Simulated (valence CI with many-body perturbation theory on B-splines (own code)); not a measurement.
## E1 transitions of Bk83+

Calculated by valence CI with perturbative core correlation (CI+MBPT): four valence electrons over a frozen Dirac-Fock core [Ne], radial functions for each j: 11 s, 11 p, 9 d, 7 f, 5 g, 2 h, 1 i, with the one-electron correlation potential Σ1, the two-electron term Σ2, the three-electron term Σ3, Breit, model QED; selected CI, second order for the rest (own B-spline code, finite nucleus).

No measured spectrum was set against this ion. As an estimate, large intervals hold to a few tenths of a per cent, small ones and those within an open d or f shell to about a per cent.

Lines 201 to 250 of 279 in falling wavelength, among levels below 30385 × 10³ cm⁻¹, chosen from the strongest by gf and those to the six lowest levels. Wavelengths and rates use the calculated energies. Electric multipoles are in the length gauge, E1 and E2 with the static RPA response of the core. Weak lines are less certain than strong ones. Lines between different terms over intervals too small for the method are left out, as are lines whose strength nearly cancels. The highest levels of a list are the least certain.

Levels are named by their leading jj configuration (3d3/2^4 stands for four electrons in 3d with j = 3/2), which in mixed levels can hold well under half, so a name can repeat and another be missing. Letters in brackets count levels of one name in rising energy.

| λ vac (Å) | Upper | Lower | A (s⁻¹) | log gf | Branch % |
| --- | --- | --- | --- | --- | --- |
| 7.152 | (3s^2 3d3/2 3d5/2) J=2 | (3s^2 3p1/2 3d5/2) J=2 | 4.08e+13 | 0.19 | 74.2 |
| 7.146 | (3s^2 3p3/2 3d3/2) J=1 | (3s^2 3p1/2 3p3/2) J=1 | 5.28e+13 | 0.08 | 93.6 |
| 7.145 | (3s^2 3p3/2 3d3/2) J=0 | (3s^2 3p1/2 3p3/2) J=1 | 4.35e+13 | -0.48 | 100.0 |
| 7.135 | (3s^2 3p3/2 3d3/2) J=2 | (3s^2 3p1/2 3p3/2) J=1 | 1.73e+13 | -0.18 | 25.2 |
| 7.131 | (3s^2 3p1/2 3d3/2) J=1 | (3s^2 3p1/2^2) J=0 | 6.24e+13 | 0.15 | 100.0 |
| 7.126 | (3s^2 3d3/2 3d5/2) J=1 | (3s^2 3p1/2 3d5/2) J=2 | 5.10e+13 | 0.07 | 97.2 |
| 7.125 | (3s 3p1/2 3d3/2^2) J=1 [b] | (3s 3p1/2^2 3d3/2) J=1 | 3.57e+13 | -0.09 | 78.7 |
| 7.107 | (3s 3p1/2 3d3/2^2) J=2 [c] | (3s 3p1/2^2 3d3/2) J=1 | 1.08e+13 | -0.39 | 17.0 |
| 7.065 | (3s 3p1/2 3p3/2 3d3/2) J=2 [d] | (3s 3p1/2^2 3p3/2) J=2 | 1.29e+13 | -0.32 | 20.9 |
| 7.043 | (3s 3p1/2 3p3/2 3d3/2) J=1 [d] | (3s 3p1/2^2 3p3/2) J=2 | 3.76e+11 | -2.08 | 0.6 |
| 7.006 | (3s^2 3d3/2^2) J=2 | (3s^2 3p1/2 3d3/2) J=2 | 2.51e+13 | -0.03 | 27.1 |
| 6.968 | (3s^2 3d3/2^2) J=2 | (3s 3p1/2^2 3p3/2) J=1 | 4.87e+09 | -3.75 | 0.0 |
| 6.846 | (3s^2 3d3/2^2) J=2 | (3s 3p1/2^2 3p3/2) J=2 | 6.27e+11 | -1.66 | 0.7 |
| 6.832 | (3s^2 3d3/2^2) J=0 [b] | (3s 3p1/2^2 3p3/2) J=1 | 5.86e+11 | -2.39 | 0.6 |
| 6.492 | (3s 3p1/2 3p3/2 3d5/2) J=2 [a] | (3s^2 3p1/2 3d3/2) J=2 | 9.36e+09 | -3.53 | 0.2 |
| 6.460 | (3s 3p1/2 3p3/2 3d5/2) J=2 [a] | (3s 3p1/2^2 3p3/2) J=1 | 5.93e+10 | -2.73 | 1.4 |
| 6.449 | (3s 3p1/2 3p3/2 3d5/2) J=3 [a] | (3s^2 3p1/2 3d3/2) J=2 | 2.73e+09 | -3.92 | 0.1 |
| 6.400 | (3s 3p1/2 3p3/2 3d5/2) J=3 [b] | (3s^2 3p1/2 3d3/2) J=2 | 1.76e+09 | -4.12 | 0.0 |
| 6.388 | (3s 3p1/2 3p3/2 3d5/2) J=1 [a] | (3s^2 3p1/2 3d3/2) J=2 | 7.51e+10 | -2.86 | 3.6 |
| 6.362 | (3s 3p1/2 3p3/2 3d5/2) J=2 [b] | (3s^2 3p1/2 3d3/2) J=2 | 3.54e+11 | -1.97 | 5.4 |
| 6.357 | (3s 3p1/2 3p3/2 3d5/2) J=1 [a] | (3s 3p1/2^2 3p3/2) J=1 | 4.02e+11 | -2.14 | 19.5 |
| 6.355 | (3s 3p1/2 3p3/2 3d5/2) J=2 [a] | (3s 3p1/2^2 3p3/2) J=2 | 3.00e+11 | -2.04 | 7.0 |
| 6.336 | (3s 3p1/2 3p3/2 3d5/2) J=3 [c] | (3s^2 3p1/2 3d3/2) J=2 | 1.56e+10 | -3.18 | 0.1 |
| 6.331 | (3s 3p1/2 3p3/2 3d5/2) J=2 [b] | (3s 3p1/2^2 3p3/2) J=1 | 2.08e+11 | -2.20 | 3.2 |
| 6.314 | (3s 3p1/2 3p3/2 3d5/2) J=3 [a] | (3s 3p1/2^2 3p3/2) J=2 | 1.49e+11 | -2.21 | 7.7 |
| 6.313 | (3s 3p1/2 3p3/2 3d5/2) J=1 [b] | (3s^2 3p1/2 3d3/2) J=2 | 7.41e+08 | -4.88 | 0.0 |
| 6.287 | (3s^2 3p3/2 3d5/2) J=2 | (3s^2 3p1/2 3p3/2) J=2 | 1.34e+11 | -2.40 | 13.7 |
| 6.282 | (3s 3p1/2 3p3/2 3d5/2) J=1 [b] | (3s 3p1/2^2 3p3/2) J=1 | 8.60e+10 | -2.82 | 1.0 |
| 6.266 | (3s 3p1/2 3p3/2 3d5/2) J=3 [b] | (3s 3p1/2^2 3p3/2) J=2 | 8.67e+09 | -3.45 | 0.2 |
| 6.258 | (3s 3p1/2 3p3/2 3d5/2) J=2 [c] | (3s^2 3p1/2 3d3/2) J=2 | 1.19e+10 | -3.46 | 0.2 |
| 6.255 | (3s 3p1/2 3p3/2 3d5/2) J=1 [a] | (3s 3p1/2^2 3p3/2) J=2 | 8.61e+09 | -3.82 | 0.4 |
| 6.254 | (3s 3p1/2 3p3/2 3d5/2) J=1 [c] | (3s^2 3p1/2 3d3/2) J=2 | 1.61e+10 | -3.55 | 0.4 |
| 6.254 | (3s 3p1/2 3p3/2 3d5/2) J=3 [d] | (3s^2 3p1/2 3d3/2) J=2 | 2.51e+07 | -5.99 | 0.0 |
| 6.249 | (3s^2 3p3/2 3d5/2) J=2 | (3s^2 3p1/2 3p3/2) J=1 | 2.64e+09 | -4.11 | 0.3 |
| 6.230 | (3s 3p1/2 3p3/2 3d5/2) J=2 [b] | (3s 3p1/2^2 3p3/2) J=2 | 3.50e+11 | -1.99 | 5.4 |
| 6.227 | (3s 3p1/2 3p3/2 3d5/2) J=2 [c] | (3s 3p1/2^2 3p3/2) J=1 | 1.26e+11 | -2.44 | 2.0 |
| 6.224 | (3s 3p1/2 3p3/2 3d5/2) J=1 [c] | (3s 3p1/2^2 3p3/2) J=1 | 2.51e+10 | -3.36 | 0.6 |
| 6.213 | (3s 3p1/2 3p3/2 3d5/2) J=0 | (3s 3p1/2^2 3p3/2) J=1 | 1.42e+12 | -2.08 | 31.2 |
| 6.205 | (3s 3p1/2 3p3/2 3d5/2) J=2 [d] | (3s^2 3p1/2 3d3/2) J=2 | 5.17e+09 | -3.83 | 0.0 |
| 6.204 | (3s 3p1/2 3p3/2 3d5/2) J=3 [c] | (3s 3p1/2^2 3p3/2) J=2 | 4.70e+11 | -1.72 | 2.5 |
| 6.203 | (3s^2 3p3/2 3d5/2) J=3 | (3s^2 3p1/2 3p3/2) J=2 | 2.11e+09 | -4.07 | 0.1 |
| 6.182 | (3s 3p1/2 3p3/2 3d5/2) J=1 [b] | (3s 3p1/2^2 3p3/2) J=2 | 2.09e+11 | -2.44 | 2.5 |
| 6.175 | (3s 3p1/2 3p3/2 3d5/2) J=2 [d] | (3s 3p1/2^2 3p3/2) J=1 | 1.14e+11 | -2.49 | 0.3 |
| 6.153 | (3s^2 3p3/2 3d5/2) J=1 | (3s^2 3p1/2 3p3/2) J=2 | 2.01e+11 | -2.46 | 11.7 |
| 6.130 | (3s 3p1/2 3p3/2 3d5/2) J=2 [c] | (3s 3p1/2^2 3p3/2) J=2 | 4.42e+10 | -2.90 | 0.7 |
| 6.126 | (3s 3p1/2 3p3/2 3d5/2) J=1 [c] | (3s 3p1/2^2 3p3/2) J=2 | 1.52e+10 | -3.59 | 0.4 |
| 6.126 | (3s 3p1/2 3p3/2 3d5/2) J=3 [d] | (3s 3p1/2^2 3p3/2) J=2 | 1.10e+09 | -4.36 | 0.0 |
| 6.117 | (3s^2 3p3/2 3d5/2) J=1 | (3s^2 3p1/2 3p3/2) J=1 | 1.23e+10 | -3.69 | 0.7 |
| 6.100 | (3s^2 3d3/2 3d5/2) J=3 | (3s^2 3p1/2 3d3/2) J=2 | 3.12e+07 | -5.91 | 0.0 |
| 6.079 | (3s 3p1/2 3p3/2 3d5/2) J=2 [d] | (3s 3p1/2^2 3p3/2) J=2 | 2.02e+11 | -2.25 | 0.6 |

Run time: the calculation behind this took 3.4 min on one thread of Arm Neoverse V1. The host was shared with other jobs, which can slow a run.
